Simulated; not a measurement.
A set of 12 reactions (redistribution), with CCSD(T)/CBS values in kJ/mol:

```
                                                                                                         reaction      ΔE
                                          `C=C[SiH2][SiH2]F` + `O=C[SiH2]Br` → `O=C[SiH2][SiH2]F` + `C=C[SiH2]Br`    -8.0
`C[Si](C)(C)[O][Cu]` + `CC(C)(C)[N]([GeH3])[Si](C)(C)C` → `C[Si](C)(C)[N]([GeH3])[Si](C)(C)C` + `CC(C)(C)[O][Cu]`    37.2
                                  `[BH2][GeH2][SiH2][SiH3]` + `FC[TeH]` → `[SiH3][SiH2]C[TeH]` + `[BH2][GeH2][F]`  -126.2
                              `F[SiH](F)[O][GeH3]` + `F[SiH2][SiH](F)S` → `F[SiH](S)[GeH3]` + `F[SiH2]O[SiH](F)F`  -116.1
                            `O[SiH](Cl)CCl` + `[CH3][InH][CH2][SiH3]` → `O[SiH]([SiH3])CCl` + `[CH3][InH][CH2]Cl`   195.5
                                                      `[AlH2][O][SiH2]Br` + `BC=C` → `B[SiH2]Br` + `C=C[O][AlH2]`   235.5
                                      `N[SiH2]CCl` + `F[CH]([SiH3])[SnH3]` → `[SiH3][SiH2]CCl` + `N[CH](F)[SnH3]`    75.7
                                                `[MgH][Cl]` + `C[N](C)[Mg][SH]` → `C[N](C)[MgH]` + `[SH][Mg][Cl]`     6.1
                                              `CS[SiH2]BO` + `[CH3][AlH][GeH3]` → `C[SiH2]BO` + `C[S][AlH][GeH3]`   -60.5
                  `O=C=[N][Zr]([F])([F])[F]` + `[F][Al]([F])[F]` → `[F][Zr]([F])([F])[F]` + `O=C=[N][Al]([F])[F]`    -4.7
                                                   `[CH3][GaH][NH2]` + `CBC[SeH]` → `C[BH][GaH][CH3]` + `NC[SeH]`   190.3
                                                  `FCB1N[SiH2]1` + `C[SiH](F)CO` → `CB1N[SiH2]1` + `OC[SiH](F)CF`    10.9
```

Isolated molecules relaxed with PBE0-D4/def2-TZVP; ΔE leaves out vibrations. CCSD(T)/CBS adds triple-zeta CCSD(T) − MP2 to the extrapolated MP2 energy (def2 sets, frozen cores). This one scheme is used for every species. Functionals use def2-TZVPP. B3LYP here is the variant with VWN-RPA as its local correlation; programs differ in this. Elements past krypton have def2 core potentials. For Br, Ga, Ge, In, Mg, Se, Sn, Te, Zr outer-core shells are correlated without core-valence functions, which leaves a few kJ/mol of doubt a bond. Scalar relativity is left out up to krypton. Each species was taken in one conformer, which may not be the lowest. Close contacts that the SMILES don't draw, and that count in the energies: Se···B 2.35 Å in `CBC[SeH]`.

Q: Give the mean, mean absolute and largest difference (level minus CCSD(T)/CBS, kJ/mol) for: PBE-D4, r2SCAN-D4, B3LYP-D4, B2PLYP, r2SCAN, B3LYP, HF/def2-TZVPP, MP2/def2-TZVPP, SCS-MP2/def2-TZVPP, CCSD/def2-TZVPP, HF/def2-QZVPP, MP2/def2-QZVPP, MP2/CBS(def2), CCSD/CBS(def2). (An estimate is asked.)

A: the program gave:
```csv
level,mean,mean absolute,largest
PBE-D4,-6.3,13.9,-31.8
r2SCAN-D4,-2.8,6.2,-14.9
B3LYP-D4,-3.5,6.3,-12.4
B2PLYP,-1.2,2.6,-5.4
r2SCAN,-2.9,6.4,-14.8
B3LYP,-3.8,7.6,-16.4
HF/def2-TZVPP,-1.8,6.3,-26.2
MP2/def2-TZVPP,3.4,5.4,14.4
SCS-MP2/def2-TZVPP,1.9,3.9,-11.1
CCSD/def2-TZVPP,-0.6,1.7,-5.2
HF/def2-QZVPP,-1.4,6.6,-25.5
MP2/def2-QZVPP,3.7,6.4,14.6
MP2/CBS(def2),3.8,6.6,14.5
CCSD/CBS(def2),-0.2,1.4,-5.2
```

The largest T1 diagnostic in the set is 0.029, for `CC(C)(C)[O][Cu]` (customary mark 0.02).

CCSD(T)/CBS is a level of theory with its own doubt, and the functionals carry their triple-zeta basis error, so these figures describe this set and don't rank the functionals.

Wall-clock times of runs on species here (3 to 31 atoms): PBE-D4/def2-TZVPP single point (48 runs), 0.35 to 17 s each on 2 to 11 threads, plus one NVIDIA H100 GPU for 4 of the runs; B3LYP-D4/def2-TZVPP single point (48 runs), 0.45 to 17 s each on 2 to 11 threads, plus one NVIDIA H100 GPU for 4 of the runs; r2SCAN-D4/def2-TZVPP single point (48 runs), 0.55 to 17 s each on 2 to 11 threads, plus one NVIDIA H100 GPU for 4 of the runs; MP2/def2-QZVPP single point (43 runs), 2.6 to 41 s each on 2 to 11 threads, plus one NVIDIA H100 GPU for 2 of the runs; PBE0-D4/def2-TZVP relaxation (48 runs), 1.7 s to 2.5 min each on 2 to 11 threads, plus one NVIDIA H100 GPU for 4 of the runs; PBE0-D4/def2-TZVP vibrational analysis (29 runs), 3.8 s to 6.5 min each on 2 to 4 threads, plus one NVIDIA H100 GPU for 2 of the runs. They ran on various AMD EPYC, Arm Neoverse and Intel Xeon processors (where recorded). Some hosts and some GPUs were shared with other jobs. The program was a development build.
